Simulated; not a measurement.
Results of a calculation; reference values are marked as such.
Nd4+, configuration [Kr] 4d10 4f3 5s1 5p6 (not the ground configuration). Code: a radial shooting solver on a logarithmic mesh with Libxc functionals. Model: scalar-relativistic Kohn-Sham, AM05, spin-polarised, spherical densities, finite nucleus; open shells are filled with parallel spins first (spin-orbit coupling, left out, can overturn this in heavy ions); Fermi nuclear charge, rms radius 4.9123 fm.

Local quantities along the radius. ELF = 1/(1 + alpha^2) is the electron localisation function; alpha = (tau - tau_W)/tau_unif compares the Pauli kinetic energy density with that of the uniform gas (summed over spins). tau is taken from the large components.

```
   r/bohr * ELF (the largest magnitude, 0.999, reaches the edge; | marks zero)
 0.002206 |                                                      *
 0.002919 |                                                      *
 0.003831 |                                                      *
 0.005069 |                                                      *
 0.006653 |                                                      *
 0.008803 |                                                      *
  0.01156 |                                                     *
  0.01529 |                                                   *
  0.02023 |                                          *
  0.02655 |                         *
  0.03513 |                 *
  0.04611 |                        *
  0.06102 |                                     *
  0.08009 |                                       *
    0.106 |                          *
   0.1402 |                  *
    0.184 |                                 *
   0.2435 |                                        *
   0.3196 |                      *
   0.4229 |             *
   0.5551 |                                      *
   0.7345 |                                    *
   0.9718 |                 *
    1.276 |                     *
    1.688 |                                    *
    2.215 |                              *
    2.931 |       *
    3.847 *
     5.09 *
```

On this mesh the ELF has minima near r = 0.035, 0.14, 0.37, 1.1 bohr, which separate the shells, and maxima near 0.070 (0.74), 0.24 (0.75), 0.64 (0.75), 1.7 (0.68).

Self-consistent cycle (total energy in hartree, residual of the potential): 1: -9601.723667, 1e+01; 2: -9610.174510, 7e+00; 3: -9612.749083, 5e-01; 4: -9612.735173, 6e-01; 5: -9612.772129, 7e-02; 6: -9612.774974, 8e-03; 7: -9612.775003, 1e-03; 8: -9612.775013, 3e-04; 9: -9612.775013, 1e-04; 10: -9612.775012, 3e-05; 11: -9612.775012, 1e-05; 12: -9612.775012, 1e-06; 13: -9612.775012, 2e-08; 14: -9612.775012, 7e-09.

Cost: the calculation behind this took 0.35 s (wall time) on one thread (processor not recorded).
